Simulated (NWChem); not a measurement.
Molecule: BNH₅F; SMILES of its parts BF.N

```xyz
8

B     -0.6615     0.2902     0.0000
H     -1.3032     0.2089     1.0284
H     -1.3024     0.2086    -1.0289
F      0.3334     1.2665     0.0002
N      0.2349    -1.1518     0.0007
H      0.8357    -1.1945    -0.8242
H     -0.3705    -1.9734     0.0027
H      0.8378    -1.1921     0.8242
```
Atoms are numbered in this order, from 1.

Program: NWChem. Pople sets run with spherical d functions. The geometry was optimised at B3LYP/6-31G* (spherical d). B3LYP is NWChem's, with the RPA form of VWN correlation. Atomic charges in e: unrestrained fits to the electrostatic potential beside Mulliken populations; buried atoms are poorly determined by the fit.

For level B3LYP/def2-SVP:

* **ESP B1**: 0.43
* **Mulliken B1**: 0.13
* **Mulliken F4**: -0.24
* **ESP N5**: -0.21
* **Mulliken N5**: -0.02

Task: How do the values read with level Hartree-Fock/6-31G* instead?

Result: 
- ESP B1 = 0.60
- Mulliken B1 = 0.62
- Mulliken F4 = -0.50
- ESP N5 = -0.35
- Mulliken N5 = -1.00
